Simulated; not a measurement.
All-electron atom: the tin ion Sn4+ in [Kr] 4d10 (the NIST ground configuration).

Calculated with a radial shooting solver on a logarithmic mesh with Libxc functionals: scalar-relativistic Kohn-Sham, r2SCAN, spin-polarised, spherical densities, finite nucleus; meta-GGA in the generalised Kohn-Sham scheme; Fermi nuclear charge, rms radius 4.6519 fm.

Energy parts (eV):
| part | energy |
|---|---|
| total | -168016.701 |
| kinetic | 175425.493 |
| electron-nucleus | -404324.036 |
| Hartree | 65352.331 |
| exchange-correlation | -4470.489 |

Orbitals (lengths in bohr, moments of r in powers of bohr):
| orbital | occ. | eigenvalue (eV) | <1/r> |
|---|---|---|---|
| 1s | 2 | -29110.14 | 53.08 |
| 2s | 2 | -4446.218 | 12.13 |
| 2p | 6 | -3992.765 | 11.65 |
| 3s | 2 | -898.5529 | 4.316 |
| 3p | 6 | -749.2830 | 4.103 |
| 3d | 10 | -519.9420 | 3.864 |
| 4s | 2 | -179.7375 | 1.686 |
| 4p | 6 | -134.4388 | 1.534 |
| 4d | 10 | -68.2521 | 1.241 |

The highest occupied level is 4d at -68.252 eV. Summed over all electrons, <r^2> = 22.54 bohr^2, which gives a Langevin (diamagnetic) susceptibility term of -17.9 x 10^-6 cm^3/mol. The density falls to 0.001 e/bohr^3 at r = 2.75 bohr.

Timing: the calculation behind this took 0.2 s (wall time) on one thread of Intel Xeon Platinum 8375C. The host was shared with other jobs.
